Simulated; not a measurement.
Species: the lawrencium ion Lr+. Configuration: [Rn] 5f14 7s2.

Method: Dirac Kohn-Sham, BLYP, spin-unpolarised, spherical densities, point nucleus; computed with a radial shooting solver on a logarithmic mesh with Libxc functionals.

Energy parts (Ry):
part                        energy
total                  -75573.7955
kinetic                100518.0620
electron-nucleus      -202507.9841
Hartree                 27609.7391
exchange-correlation    -1193.6125

Orbitals (lengths in bohr, moments of r in powers of bohr):
orbital  occ.  eigenvalue (Ry)      <r^2>
1s1/2       2        -11309.04  0.0001856
2s1/2       2        -2209.605   0.002683
2p1/2       2        -2136.235   0.001798
2p3/2       4        -1632.928   0.002953
3s1/2       2        -577.2267    0.01752
3p1/2       2        -544.2727    0.01555
3p3/2       4        -424.8898    0.02157
3d3/2       4        -375.9109    0.01594
3d5/2       6        -353.6042    0.01750
4s1/2       2        -156.6635    0.07953
4p1/2       2        -141.4198    0.07830
4p3/2       4        -108.5819     0.1035
4d3/2       4        -85.39776     0.1001
4d5/2       6        -79.69528     0.1076
4f5/2       6        -49.14277    0.09574
4f7/2       8        -47.53106    0.09915
5s1/2       2        -37.07521     0.3202
5p1/2       2        -30.70356     0.3397
5p3/2       4        -21.97021     0.4500
5d3/2       4        -12.87327     0.5360
5d5/2       6        -11.59977     0.5805
6s1/2       2         -5.75516      1.540
6p1/2       2         -3.82478      1.908
6p3/2       4         -2.46541      2.844
5f5/2       6         -1.51524      1.161
5f7/2       8         -1.32032      1.255
7s1/2       2         -0.84122      11.34

The highest occupied level is 7s1/2 at -11.445 eV. For comparison, the ionisation energy in NIST's Atomic Spectra Database is 14.54 eV (theoretical). In exact Kohn-Sham theory the highest level is minus the ionisation energy, but local and semilocal functionals leave it too shallow, through self-interaction and a potential that decays too fast; potentials with the right tail come closer. Summed over all electrons, <r^2> = 70.20 bohr^2, which gives a Langevin (diamagnetic) susceptibility term of -55.6 x 10^-6 cm^3/mol. The density falls to 0.001 e/bohr^3 at r = 4.56 bohr.

The calculation behind this took 0.29 s (wall time) on one thread (processor not recorded).
